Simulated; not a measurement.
A nudged elastic band was laid between two geometries of Cl2FH4HfNS (10 atoms, charge 0, multiplicity 1).

These are results of an electronic-structure code, RKS B3LYP-D4/def2-SVP, not measurements.

```
movable images  : 5
climbing image  : yes
spring          : 5.0 eV/Å²
optimiser       : quadratic models (default)
start path      : through a guess of the saddle point
force threshold : 0.05 eV/Å
iteration limit : 60
end points      : relaxed
```

Image 0:

```xyz
10
Properties=species:S:1:pos:R:3
Hf 0.026 0.078 -0.121
F 0.316 -0.252 1.751
N 1.963 -0.004 -0.663
H 2.735 -0.274 -0.054
H 2.333 0.201 -1.591
Cl -0.598 2.249 -0.883
Cl -0.971 -1.675 -1.409
S -2.808 0.149 1.112
H -3.148 -1.108 0.744
H -2.441 -0.237 2.357
```

Image 6:

```xyz
10
Properties=species:S:1:pos:R:3
Hf -0.458 -0.046 -0.508
F -0.093 -1.438 1.406
N 1.474 0.336 -0.110
H 2.067 -0.221 0.506
H 2.040 1.043 -0.579
Cl -0.849 1.607 -2.138
Cl -1.029 -2.093 -1.573
S -1.928 0.730 1.431
H -3.036 0.117 0.944
H -0.781 -0.909 1.864
```

What changes between the two ends?

Bonds broken: S8–H10. Bonds formed: F2–H10.

Give the energies along the band, and the barrier.

The forces met the threshold. The highest image is number 5 of 0 to 6, 21.5 kcal/mol above the first end and 1.1 kcal/mol above the last; the last end lies 20.4 kcal/mol above the first. A structure lower than the first end lies on the path between it and the top, so the climb from that side starts below the end, which may itself be a saddle point or a shallow side well. A vibrational analysis at the climbing image gives one clearly imaginary mode, 365i cm⁻¹: a first-order saddle point. The orbitals stay closed-shell, which can raise the energy where a bond breaks towards radicals; this wasn't checked here.

```
image  path coordinate (Å)  energy (kcal/mol)  S8–H10 (Å)  F2–H10 (Å)
    0                 0.00                0.0        1.35        2.82
    1                 1.22               -0.5        1.35        3.12
    2                 2.44                0.3        1.35        3.06
    3                 3.66                2.8        1.35        2.75
    4                 4.88                4.9        1.36        2.26
    5                 6.09               21.5        1.71        1.12
    6                 6.65               20.4        2.05        0.98
```

What is the geometry of the highest image?


```xyz
10
Properties=species:S:1:pos:R:3
Hf -0.385 -0.148 -0.455
F -0.241 -1.370 1.388
N 1.549 0.306 -0.169
H 2.193 -0.238 0.405
H 2.065 1.029 -0.669
Cl -0.952 1.573 -1.968
Cl -0.836 -2.126 -1.686
S -1.944 0.716 1.520
H -3.040 0.061 1.060
H -1.003 -0.675 1.817
```

The band took 23 iterations and roughly 26 core-minutes.

Time of the run: 7 min on 4 threads of Arm Neoverse V2 (shared host), peak memory 0.38 GiB.
